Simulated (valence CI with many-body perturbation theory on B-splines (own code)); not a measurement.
**Basis-set convergence for Ds70+**

Calculated by relativistic CI+MBPT: four valence electrons over a frozen Dirac-Fock core [Kr], a basis of 7 s, 7 p, 8 d, 6 f, 4 g, 1 h functions for each j, with the one-electron correlation potential Σ1, the two-electron term Σ2, the three-electron term Σ3, Breit, model QED; selected CI, second order for the rest, scaled by the run's own slope (own B-spline code, finite nucleus).

The last digits are not significant, and no measured levels were compared; by estimate large intervals hold to a few tenths of a per cent, small ones and those within an open d or f shell to about a per cent. The list stops below the first excitations out of the core. Only levels of the ground parity were solved; by the run's estimate the other parity begins above the list, which can be wrong where configurations are misplaced.

The reference run has the lowest level (4d3/2^4) J=0 and an ionisation energy of 5303.18 eV. Its largest variational space holds 13885 state functions.

Levels are named by their leading jj configuration (3d3/2^4 stands for four electrons in 3d with j = 3/2), which in mixed levels can hold well under half, so a name can repeat and another be missing.

Changed runs:
A. basis 6 s, 6 p, 5 d, 5 f, 1 g
B. basis 5 s, 5 p, 4 d, 4 f

Excitation energies of the reference run in cm⁻¹, and shifts in cm⁻¹:

```
                 Level  Reference      A      B
   (4d3/2^3 4d5/2) J=1    1117000   -270   -567
   (4d3/2^3 4d5/2) J=4    1185650    -23   +242
   (4d3/2^3 4d5/2) J=2    1208530    -73   +504
   (4d3/2^3 4d5/2) J=3    1223550    -54   +550
Ionisation energy (eV)    5303.18  -0.07  -0.16
```

Timing: 3 timed runs behind this needed 26 to 34 s of wall time each, on one thread of Arm Neoverse V2. The hosts were shared with other jobs, which can slow a run.
